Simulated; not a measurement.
Reaction (redistribution): `CB(Cl)Br` + `CCB(O)O` → `CCB(Cl)Br` + `CB(O)O`

Gas-phase electronic energies from the program, PBE0-D4/def2-TZVP geometries. CCSD(T)/CBS adds triple-zeta CCSD(T) − MP2 to the extrapolated MP2 energy (def2 sets, frozen cores). This one scheme is used for every species. DFT in def2-TZVPP. HSE06 is defined as in plane-wave codes. For Br outer-core shells are correlated without core-valence functions, which leaves a few kJ/mol of doubt a bond. Scalar relativity is left out up to krypton. Each species was taken in one conformer, which may not be the lowest.

| level | ΔE (kcal/mol) |
| --- | --- |
| HSE06 | 2.5 |
| HF/def2-TZVPP | 2.5 |

Question: What does CCSD(T)/CBS give? (Best estimate.)

Answer: the program gave: +2.0 kcal/mol. The listed levels differ from it by 0.5, 0.5 kcal/mol.

Largest T1 diagnostic among the species: 0.012.

Leaving LDA and LC-ωPBE aside and taking each functional with its dispersion term where it has one, the values, not all of them listed here, spread over 0.5 kcal/mol, from BLYP-D4 to r2SCAN0-D4.

CCSD(T)/CBS has its own doubt, a few kJ/mol and more with outer-core shells, so smaller differences from it don't rank the levels.

Wall-clock times of runs on species here (7 to 12 atoms): BLYP-D4/def2-TZVPP single point (4 runs), 2.4 to 3.6 s each; PBE0-D4/def2-TZVP vibrational analysis (4 runs), 2.9 to 4.5 min each. They ran on 2 to 4 threads of Intel Xeon at 2.5 GHz (where recorded). Some hosts were shared with other jobs. The program was a development build.
